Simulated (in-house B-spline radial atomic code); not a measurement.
**Ionising Ac VIII (Ac7+) with different functionals**

Computed with an all-electron radial atomic-structure program (B-spline basis): four-component Dirac-Coulomb Hamiltonian, Fermi nucleus of rms radius 5.66974 fm, spin-restricted, spherical fractional occupations for the functionals. The ionisation energy is the difference of two self-consistent energies, [Xe] 4f14 5d10 6s2 6p2 → [Xe] 4f14 5d10 6s2 6p1, without Breit or QED terms; ε is the level of the shell that loses the electron (mean over j). The electron is taken from both j subshells in proportion to 2j + 1, so the result is a j average, not the step between ground levels.

Hybrids are left out here: with spherical fractional occupations of an open shell their exact exchange keeps a self-interaction that integer-occupation calculations don't have.

```csv
method,rung,ΔSCF (eV),-ε(6p) (eV)
LDA VWN5,LDA,96.28,89.85
relativistic LDA,LDA,96.17,89.75
LDA PW92,LDA,96.27,89.85
LDA exchange-only,LDA,94.70,88.27
PBE,GGA,95.74,89.35
PBEsol,GGA,95.83,89.46
BLYP,GGA,?,?
RPBE,GGA,95.55,89.20
PW91,GGA,95.88,89.49
BP86,GGA,95.94,89.56
AM05,GGA,?,?
OLYP,GGA,95.60,89.27
```

Task: What does AM05 give?

Result: ΔSCF 95.84 eV, and -ε(6p) = 89.46 eV.

Task: What does BLYP give?

Result: ΔSCF 95.77 eV, and -ε(6p) = 89.33 eV.

Task: How do they compare with the NIST value?

Result: NIST lists 99 eV ± 2.1 (tabulated theory, ground level to ground level). Errors run from -4.20 to -2.62 eV. The correlated functionals all miss on the same side by more than they spread, so the cause is common to them (Breit-QED terms, spin polarisation, the choice among j levels, multiplet and fine-structure energies, or a listed next ion that isn't the cheapest removal here) and closeness doesn't rank the functionals.

Timing: 12 timed runs behind this took 1.9 to 2.3 s of wall time each (median 2 s), on one thread (processor not recorded).
